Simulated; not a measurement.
Consider the substitution at a C–O bond: `BC(=O)O` + `C=N` → `BC(=O)N=C` + H₂O.

Program: an electronic-structure code. Geometries: PBE0-D4/def2-TZVP. ΔE: electronic, gas phase. CBS: MP2 limit from def2 TZ/QZ plus the TZ coupled-cluster correction, frozen cores. This one scheme is used for every species. Functionals use def2-TZVPP. B3LYP here is the variant with VWN-RPA as its local correlation; programs differ in this. HSE06 is defined as in plane-wave codes. One conformer a species, not always the lowest. Close contacts that the SMILES don't draw, and that count in the energies: O···B 1.66 Å in `BC(=O)N=C`.

`BC(=O)O`:

```xyz
7

B    -0.930    0.478   -0.456
C     0.417   -0.115    0.059
O     1.370    0.180   -0.628
O     0.502   -0.873    1.150
H    -1.243    1.575   -0.116
H    -1.550   -0.127   -1.272
H     1.435   -1.118    1.263
```

`C=N`:

```xyz
5

C     0.158    0.356   -0.013
N     0.195   -0.877    0.245
H    -0.706    0.884   -0.432
H     1.043    0.963    0.189
H    -0.691   -1.326    0.011
```

`BC(=O)N=C`:

Z-matrix (Å, degrees):
```
B
O 1 1.657
C 1 1.534 2 46.3
H 1 1.196 2 113.2 3 -106.3
H 1 1.194 2 113.3 3 107.5
N 3 1.307 1 158.9 2 164.6
C 6 1.255 3 136.0 1 101.3
H 7 1.091 6 122.5 3 3.6
H 7 1.088 6 119.1 3 -176.4
```

H₂O:

Cartesian coordinates in Å:
```
O -0.279 0.042 -0.268
H 0.553 -0.425 -0.361
H -0.274 0.384 0.629
```

```csv
level,ΔE (kJ/mol),difference from CCSD(T)/CBS
PBE-D4,11.6,-19.2
revPBE-D4,14.4,-16.4
BLYP-D4,26.7,-4.1
r2SCAN-D4,19.9,-10.9
B97M-V,27.6,-3.2
PBE0-D4,19.0,-11.8
B3LYP-D4,30.5,-0.3
r2SCANh-D4,21.6,-9.2
r2SCAN0-D4,24.2,-6.6
HSE06-D4,18.6,-12.2
BHLYP-D4,42.3,11.5
CAM-B3LYP-D4,32.9,2.1
ωB97X-V,34.4,3.6
ωB97M-V,29.9,-0.9
B2PLYP,34.5,3.7
PBE-QIDH,26.5,-4.3
PBE,14.1,-16.7
revPBE,20.1,-10.7
BLYP,31.7,0.9
PBE0,21.2,-9.6
B3LYP,34.4,3.6
r2SCANh,22.5,-8.3
r2SCAN0,25.2,-5.6
HSE06,20.8,-10.0
BHLYP,45.4,14.6
LC-ωPBE,23.6,-7.2
RPA@PBE/def2-TZVPP,38.1,7.3
HF/def2-SVP,83.3,52.5
MP2/def2-SVP,38.0,7.2
CCSD/def2-SVP,50.3,19.5
CCSD(T)/def2-SVP,44.8,14.0
HF/def2-TZVPP,76.1,45.3
MP2/def2-TZVPP,25.5,-5.3
SCS-MP2/def2-TZVPP,36.2,5.4
CCSD/def2-TZVPP,40.6,9.8
CCSD(T)/def2-TZVPP,34.1,3.3
MP2/def2-QZVPP,23.3,-7.5
HF/CBS(def2),75.1,44.3
MP2/CBS(def2),22.1,-8.7
CCSD/CBS(def2),37.2,6.4
CCSD(T)/CBS,30.8,0
```

Largest T1 diagnostic among the species: 0.019.

Leaving LDA and LC-ωPBE aside and taking each functional with its dispersion term where it has one, the values spread over 30.7 kJ/mol, from PBE-D4 to BHLYP-D4. LDA lies −19.8 kJ/mol from PBE without D4. The D4 term adds −3.9 kJ/mol with B3LYP and −2.3 kJ/mol with PBE0; it sums over pairs of atoms, weighted by their polarisabilities, and B3LYP, whose exchange is more repulsive, gets the larger term.

CCSD(T)/CBS has its own doubt, a few kJ/mol and more with outer-core shells, so smaller differences from it don't rank the levels.

Wall-clock times of runs on species here (3 to 9 atoms): CCSD(T)/def2-SVP single point (4 runs), 0.15 to 4.1 s each; PBE-D4/def2-TZVPP single point (4 runs), 0.25 to 2.4 s each; LC-wPBE/def2-TZVPP single point (2 runs), 1.8 to 2.6 s each; r2SCAN-D4/def2-TZVPP single point (4 runs), 0.45 to 4.5 s each; CCSD(T)/def2-QZVPP single point (2 runs), 1.4 to 21 s each; PBE0-D4/def2-TZVP vibrational analysis (4 runs), 0.8 s to 1.9 min each. They ran on 2 threads of Arm Neoverse V1 or Arm Neoverse V2 (where recorded). Some hosts were shared with other jobs. The program was a development build.
